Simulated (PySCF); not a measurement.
C₆H₆N, doublet, geometry from GFN2-xTB, atoms displaced at random by about 0.03 Å a coordinate.

PySCF was given this input:
```python
from pyscf import gto, scf, dft

mol = gto.Mole()
mol.atom = '''
    C    -2.35877172    0.05038401   -0.06890329
    C    -0.88727833    0.02672751   -0.03996704
    C    -0.08346610    0.83843290    0.81332494
    C     1.26605673    0.76782263    0.75893348
    C     1.88562371   -0.19521609   -0.07853958
    C     0.99444338   -0.92788255   -0.85899329
    N    -0.20791801   -0.83812700   -0.83592087
    H    -2.77346799   -0.44208371    0.77802327
    H    -2.64065237    1.09024171   -0.10183861
    H    -2.65251401   -0.44993337   -0.96847073
    H    -0.61491741    1.51802346    1.46118914
    H     1.87382251    1.35973127    1.38977768
    H     2.95811766   -0.29925546   -0.08921717
'''
mol.basis = 'sto-3g'
mol.spin = 1
mol.verbose = 3
mol.build()

mf = dft.UKS(mol)
mf.xc = 'tpss'
mf.kernel()
g = mf.nuc_grad_method()
grad = g.kernel()
```

Question: Give the total energy at the level TPSS/STO-3G, gradient (PySCF).

Answer: -283.4413 Eh

Question: Predict the nuclear repulsion energy from TPSS/STO-3G, gradient.

Answer: 265.8501 Eh

Question: What number of basis functions does TPSS/STO-3G, gradient give?

Answer: 41

Question: What dipole moment does TPSS/STO-3G, gradient give?

Answer: 2.12 D

Question: What <S^2> does TPSS/STO-3G, gradient give?

Answer: 0.753

These values belong to the state on which the SCF converged, which isn't shown to be the lowest.
